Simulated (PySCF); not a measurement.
C$_{4}$H$_{16}$CuN$_{4}$, charge +2, doublet, geometry from GFN2-xTB (such geometries of metal compounds can be far from the true shape); DF-TPSS/6-31G (PySCF).

Here is a job for PySCF.
```python
from pyscf import gto, scf, dft

mol = gto.Mole()
mol.atom = '''
    Cu    0.00000000   -0.00000000   -0.00000000
    C     0.50924227    2.82251707    0.31848481
    C     1.75678233    2.26313967   -0.34536581
    N     1.88318899    0.85075420    0.06750223
    N    -0.62703332    1.96844581   -0.08240354
    H     0.35017150    3.86557784    0.02853921
    H     0.60718824    2.78206317    1.40574021
    H     2.63982099    2.84488570   -0.06400837
    H     1.65693386    2.29932378   -1.43259865
    H     2.19234726    0.81236032    1.04071425
    H     2.60239690    0.39202038   -0.49142067
    H    -0.86614233    2.16405180   -1.05644653
    H    -1.44685370    2.20137426    0.47771289
    C    -1.75573471   -2.26714323   -0.32375933
    C    -0.51028989   -2.81851352    0.35064033
    N     0.62725138   -1.96927918   -0.05687932
    N    -1.88340706   -0.84992084    0.07178062
    H    -2.63966092   -2.84549740   -0.03822717
    H    -1.65248308   -2.31633277   -1.41016337
    H    -0.35033156   -3.86496613    0.07369633
    H    -0.61163902   -2.76505418    1.43702180
    H     0.86940547   -2.17652214   -1.02775847
    H     1.44530955   -2.19547320    0.50854851
    H    -2.19561041   -0.79988998    1.04349074
    H    -2.60085275   -0.39792144   -0.49484073
'''
mol.basis = '6-31g'
mol.charge = 2
mol.spin = 1
mol.verbose = 4
mol.build()

mf = dft.UKS(mol)
mf.xc = 'tpss'
mf.grids.level = 2
mf = mf.density_fit(auxbasis='def2-universal-jkfit')
mf.kernel()
```

What does PySCF print? Leave out banner, timings and long lists.


```
PySCF version 2.14.0

[INPUT] verbose = 4
[INPUT] num. atoms = 25
[INPUT] num. electrons = 95
[INPUT] charge = 2
[INPUT] spin (= nelec alpha-beta = 2S) = 1
[INPUT] symmetry False subgroup None
[INPUT] Mole.unit = angstrom
[INPUT] Symbol           X                Y                Z      unit          X                Y                Z       unit  Magmom
[INPUT]  1 Cu     0.000000000000   0.000000000000   0.000000000000 AA    0.000000000000   0.000000000000   0.000000000000 Bohr   0.0
[INPUT]  2 C      0.509242270000   2.822517070000   0.318484810000 AA    0.962328421352   5.333784244210   0.601849065734 Bohr   0.0
[INPUT]  3 C      1.756782330000   2.263139670000  -0.345365810000 AA    3.319837464175   4.276714157939  -0.652646793689 Bohr   0.0
[INPUT]  4 N      1.883188990000   0.850754200000   0.067502230000 AA    3.558711431896   1.607692437323   0.127560727497 Bohr   0.0
[INPUT]  5 N     -0.627033320000   1.968445810000  -0.082403540000 AA   -1.184921245777   3.719823471948  -0.155720122295 Bohr   0.0
[INPUT]  6 H      0.350171500000   3.865577840000   0.028539210000 AA    0.661728231628   7.304883430788   0.053931290711 Bohr   0.0
[INPUT]  7 H      0.607188240000   2.782063170000   1.405740210000 AA    1.147419479657   5.257337452539   2.656463999189 Bohr   0.0
[INPUT]  8 H      2.639820990000   2.844885700000  -0.064008370000 AA    4.988538688978   5.376054828692  -0.120958288980 Bohr   0.0
[INPUT]  9 H      1.656933860000   2.299323780000  -1.432598650000 AA    3.131151201918   4.345092215900  -2.707219094922 Bohr   0.0
[INPUT] 10 H      2.192347260000   0.812360320000   1.040714250000 AA    4.142935891341   1.535138519264   1.966664906432 Bohr   0.0
[INPUT] 11 H      2.602396900000   0.392020380000  -0.491420670000 AA    4.917817408417   0.740811153448  -0.928650478250 Bohr   0.0
[INPUT] 12 H     -0.866142330000   2.164051800000  -1.056446530000 AA   -1.636771788593   4.089465221372  -1.996394606947 Bohr   0.0
[INPUT] 13 H     -1.446853700000   2.201374260000   0.477712890000 AA   -2.734157235314   4.159994449067   0.902746528274 Bohr   0.0
[INPUT] 14 C     -1.755734710000  -2.267143230000  -0.323759330000 AA   -3.317857749293  -4.284279789862  -0.611816463973 Bohr   0.0
[INPUT] 15 C     -0.510289890000  -2.818513520000   0.350640330000 AA   -0.964308136234  -5.326218631184   0.662614191927 Bohr   0.0
[INPUT] 16 N      0.627251380000  -1.969279180000  -0.056879320000 AA    1.185333319455  -3.721398313008  -0.107486336951 Bohr   0.0
[INPUT] 17 N     -1.883407060000  -0.849920840000   0.071780620000 AA   -3.559123524472  -1.606117615160   0.135645712851 Bohr   0.0
[INPUT] 18 H     -2.639660920000  -2.845497400000  -0.038227170000 AA   -4.988236200517  -5.377210774162  -0.072238881817 Bohr   0.0
[INPUT] 19 H     -1.652483080000  -2.316332770000  -1.410163370000 AA   -3.122740446678  -4.377234548655  -2.664822560194 Bohr   0.0
[INPUT] 20 H     -0.350331560000  -3.864966130000   0.073696330000 AA   -0.662030701192  -7.303727466420   0.139265880086 Bohr   0.0
[INPUT] 21 H     -0.611639020000  -2.765054180000   1.437021800000 AA   -1.155830234897  -5.225195119784   2.715577637030 Bohr   0.0
[INPUT] 22 H      0.869405470000  -2.176522140000  -1.027758470000 AA    1.642938229499  -4.113030748652  -1.942182030502 Bohr   0.0
[INPUT] 23 H      1.445309550000  -2.195473200000   0.508548510000 AA    2.731239214718  -4.148843061822   0.961017404956 Bohr   0.0
[INPUT] 24 H     -2.195610410000  -0.799889980000   1.043490740000 AA   -4.149102351144  -1.511572991984   1.971911712120 Bohr   0.0
[INPUT] 25 H     -2.600852750000  -0.397921440000  -0.494840730000 AA   -4.914899387822  -0.751962540693  -0.935113454980 Bohr   0.0

nuclear repulsion = 820.844254683458
number of shells = 83
number of NR pGTOs = 330
number of NR cGTOs = 131
basis = 6-31g
ecp = {}

******** <class 'pyscf.df.df_jk.DFUKS'> ********
method = DFUKS
initial guess = minao
damping factor = 0
level_shift factor = 0
DIIS = <class 'pyscf.scf.diis.CDIIS'>
diis_start_cycle = 1
diis_space = 8
diis_damp = 0
SCF conv_tol = 1e-09
SCF conv_tol_grad = None
SCF max_cycles = 50
direct_scf = False
number electrons alpha = 48  beta = 47
XC library pyscf.dft.libxc version 7.1.2
    S. Lehtola, C. Steigemann, M. J. T. Oliveira, and M. A. L. Marques,  SoftwareX 7, 1–5 (2018)
XC functionals = tpss
    J. Tao, J. P. Perdew, V. N. Staroverov, and G. E. Scuseria,  Phys. Rev. Lett. 91, 146401 (2003)
    J. P. Perdew, J. Tao, V. N. Staroverov, and G. E. Scuseria,  J. Chem. Phys. 120, 6898 (2004)
    J. Tao, J. P. Perdew, V. N. Staroverov, and G. E. Scuseria,  Phys. Rev. Lett. 91, 146401 (2003)
    J. P. Perdew, J. Tao, V. N. Staroverov, and G. E. Scuseria,  J. Chem. Phys. 120, 6898 (2004)
radial grids:
    Treutler-Ahlrichs [JCP 102, 346 (1995); DOI:10.1063/1.469408] (M4) radial grids

becke partition: Becke, JCP 88, 2547 (1988); DOI:10.1063/1.454033
pruning grids: <function nwchem_prune>
grids dens level: 2
symmetrized grids: False
atomic radii adjust function: <function treutler_atomic_radii_adjust>
small_rho_cutoff = 0
Set gradient conv threshold to 3.16228e-05
tot grids = 187792
init E= -2021.50335800288

cycle= 1 E= -2005.29849804402  delta_E= 16.2  |g|= 6.15  |ddm|= 6.89
cycle= 2 E= -1937.8545659175  delta_E= 67.4  |g|= 8.45  |ddm|= 22.5
cycle= 3 E= -2007.91512527678  delta_E= -70.1  |g|= 4.93  |ddm|= 24.5
cycle= 4 E= -2016.55349345995  delta_E= -8.64  |g|= 3.49  |ddm|= 12.8
cycle= 5 E= -2020.61037050279  delta_E= -4.06  |g|= 0.644  |ddm|= 2.73
cycle= 6 E= -2020.70079652025  delta_E= -0.0904  |g|= 0.527  |ddm|= 1.04
cycle= 7 E= -2020.82402967243  delta_E= -0.123  |g|= 0.0692  |ddm|= 0.479
cycle= 8 E= -2020.825215703  delta_E= -0.00119  |g|= 0.0351  |ddm|= 0.0936
cycle= 9 E= -2020.82579679115  delta_E= -0.000581  |g|= 0.00887  |ddm|= 0.0378
cycle= 10 E= -2020.8258252997  delta_E= -2.85e-05  |g|= 0.00219  |ddm|= 0.00962
cycle= 11 E= -2020.8258263902  delta_E= -1.09e-06  |g|= 0.000858  |ddm|= 0.0021
cycle= 12 E= -2020.82582670527  delta_E= -3.15e-07  |g|= 0.000204  |ddm|= 0.00078
cycle= 13 E= -2020.82582672662  delta_E= -2.13e-08  |g|= 5.94e-05  |ddm|= 0.000285
cycle= 14 E= -2020.82582672799  delta_E= -1.37e-09  |g|= 2.56e-05  |ddm|= 7.02e-05
cycle= 15 E= -2020.8258267282  delta_E= -2.13e-10  |g|= 1.17e-05  |ddm|= 2.79e-05
Extra cycle  E= -2020.82582672793  delta_E= 2.69e-10  |g|= 3.11e-05  |ddm|= 3.72e-05
converged SCF energy = -2020.82582672793  <S^2> = 0.75127051  2S+1 = 2.0012701
```
